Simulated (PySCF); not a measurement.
CH₁₀GeOSi₂.
Z-matrix (Å and degrees, PBE0-D3(BJ)/def2-SVP geometry), rows numbered from 1:
```
C 
O   1  1.4004
Si  2  1.6734  1  124.15
Si  3  2.3406  2  106.44  1   176.65
Ge  3  2.3937  2  111.71  1    56.18
H   1  1.1066  2  112.20  3   -56.08
H   1  1.1057  2  111.95  3    65.39
H   1  1.1005  2  108.69  3  -175.31
H   3  1.5032  2  110.49  1   -63.61
H   4  1.4965  3  108.74  2   175.41
H   4  1.4946  3  111.34  2    55.27
H   4  1.4951  3  109.99  2   -65.78
H   5  1.5423  3  108.93  2   175.54
H   5  1.5420  3  112.74  2   -64.70
H   5  1.5411  3  110.73  2    56.60
```

Computed at PBE0/pcSseg-1 (PySCF, non-relativistic), with Q(17O) = −0.0256 b, Q(73Ge) = −0.196 b: O2, 17O (I = 5/2): χzz = -10.55 MHz, η = 0.474; Ge5, 73Ge (I = 9/2): χzz = 5.052 MHz, η = 0.458.

(1) Find the zero-field quadrupole resonance frequencies of 17O at O2.

(2) Where would the pure quadrupole (NQR) lines of 73Ge at Ge5 fall for the rigid, isolated species?

Results:

(1) From the eigenvalues of H = χ/[4I(2I − 1)] × [3Iz² − I(I + 1) + η(Ix² − Iy²)], steps between neighbouring levels, labelled as for η = 0: ±1/2↔±3/2 1.929 MHz, ±3/2↔±5/2 3.040 MHz (silyl ether oxygen).

(2) From the eigenvalues of H = χ/[4I(2I − 1)] × [3Iz² − I(I + 1) + η(Ix² − Iy²)], steps between neighbouring levels, labelled as for η = 0: ±1/2↔±3/2 0.442 MHz, ±3/2↔±5/2 0.390 MHz, ±5/2↔±7/2 0.605 MHz, ±7/2↔±9/2 0.828 MHz (germanium bonded to Si and 3 H).

In a crystal, neighbours and librations shift these lines. The calculation is non-relativistic, for germanium too. The small basis limits the accuracy of the gradients.

These values come from a run that also computed NMR shieldings. Time: 44 s; peak memory 0.99 GiB. Hardware: Arm Neoverse N1, one thread, shared host.

One conformer stands for the species.
